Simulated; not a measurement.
Reactions of FH5OSeSi2 (`F[SiH]([SeH])O[SiH3]`).

Computed with an electronic-structure code on PBE0-D4/def2-TZVP structures; ΔE is electronic, products minus reactants. CCSD(T)/CBS adds triple-zeta CCSD(T) − MP2 to the extrapolated MP2 energy (def2 sets, frozen cores). This one scheme is used for every species. Double bonds are as drawn, so ΔE can hold a change between cis and trans. For Ge, Se outer-core shells are correlated without core-valence functions, which leaves a few kJ/mol of doubt a bond. Scalar relativity is left out up to krypton. Each species was taken in one conformer, which may not be the lowest.

Problem. Order these by ΔE at CCSD(T)/CBS, lowest first. (An estimate is asked.)
A. `F[SiH]([SeH])O[SiH3]` + `CBN` → `CBN[SiH3]` + `O[SiH](F)[SeH]`
B. `F[SiH]([SeH])O[SiH3]` + `N[SiH2][SiH2][SiH3]` → `F[SiH]([SiH3])O[SiH3]` + `N[SiH2][SiH2][SeH]`
C. `F[SiH]([SeH])O[SiH3]` + `CS[Si]O` → `CS[Si]O[SiH3]` + `O[SiH](F)[SeH]`
D. `F[SiH]([SeH])O[SiH3]` + `[OH][Ge][OH]` → `[OH][Ge][O][SiH3]` + `O[SiH](F)[SeH]`
E. `F[SiH]([SeH])O[SiH3]` + `CN[SiH2]N` → `CN[SiH](N)[SiH3]` + `O[SiH](F)[SeH]`
F. `F[SiH]([SeH])O[SiH3]` + `CO/C=C/F` → `CO/C=C\[SeH]` + `F[SiH](F)O[SiH3]`
G. `F[SiH]([SeH])O[SiH3]` + `N=C(N)F` → `F[SiH](F)O[SiH3]` + `N=C(N)[SeH]`

Solution. F (-152.1 kJ/mol), G (-103.5 kJ/mol), D (-5.8 kJ/mol), C (+9.4 kJ/mol), B (+18.9 kJ/mol), A (+63.3 kJ/mol), E (+108.5 kJ/mol).

Largest T1 diagnostic: 0.015, for `[OH][Ge][OH]`.

Wall times of runs on species here (5 to 15 atoms): PBE0-D4/def2-TZVP relaxation (18 runs), 11 s to 2.9 min each on 2 to 4 threads, plus one NVIDIA H100 GPU for one of the runs; PBE0-D4/def2-TZVP vibrational analysis (12 runs), 34 s to 3.5 min each on 2 to 4 threads. They ran on various AMD EPYC, Arm Neoverse and Intel Xeon processors (where recorded). Some hosts and some GPUs were shared, and the program was a development build.
